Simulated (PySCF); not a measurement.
Al(OH)3(NH3) (AlH₆NO₃), SMILES N.[OH][Al]([OH])[OH] (of its parts, which are bonded in the computed structure), neutral, multiplicity 1. Atoms are numbered in the order given.

```xyz
11

Al     0.0000     0.0000     0.2414
O     -1.6853    -0.2865     0.5111
H     -2.1871     0.2628     1.1141
O      0.5945     1.6028     0.5111
H      1.3211     1.7627     1.1141
O      1.0908    -1.3163     0.5111
H      0.8660    -2.0255     1.1141
N      0.0000     0.0000    -1.7715
H      0.6161    -0.7366    -2.1153
H      0.3298     0.9018    -2.1153
H     -0.9459    -0.1653    -2.1153
```
Charge 0, spin multiplicity 1.

Geometry: PBE0-D3(BJ)/def2-SVP. Other conformers were not sampled.

Computed with PBE0-D3(BJ)/def2-SVP run with PySCF.

Frequencies are harmonic and unscaled.

Modes within 1.5 cm⁻¹ of each other (mostly degenerate sets) share a row, with their intensities summed.

Computed harmonic wavenumbers and intensities:
| mode | ν (cm⁻¹) | IR (km/mol) | moving atoms (share of kinetic energy) |
|---|---|---|---|
| 1–2 | 56 | 66.9 | O 51 %, H 32 %, N 15 % |
| 3 | 156 | 0.3 | H 98 % |
| 4–5 | 189 | 112.7 | H 61 %, O 22 %, Al 12 % |
| 6 | 240 | 224.9 | H 47 %, O 33 %, N 14 % |
| 7–8 | 250 | 25.2 | O 47 %, H 45 % |
| 9 | 298 | 6.8 | H 64 %, Al 15 %, O 13 % |
| 10 | 484 | 42.8 | N 42 %, Al 35 %, H 22 % |
| 11–12 | 601 | 189.0 | H 77 %, O 17 % |
| 13 | 616 | 10.2 | O 50 %, H 48 % |
| 14–15 | 636 | 322.4 | H 74 %, O 14 %, N 12 % |
| 16 | 699 | 76.6 | O 55 %, H 31 %, Al 14 % |
| 17–18 | 885 | 364.6 | Al 51 %, O 41 %, H 8 % |
| 19 | 1158 | 253.2 | H 81 %, N 19 % |
| 20–21 | 1616 | 50.9 | H 95 % |
| 22 | 3501 | 18.7 | H 98 % |
| 23–24 | 3642 | 134.8 | H 92 %, N 8 % |
| 25–27 | 3987 | 178.7 | H 94 % |
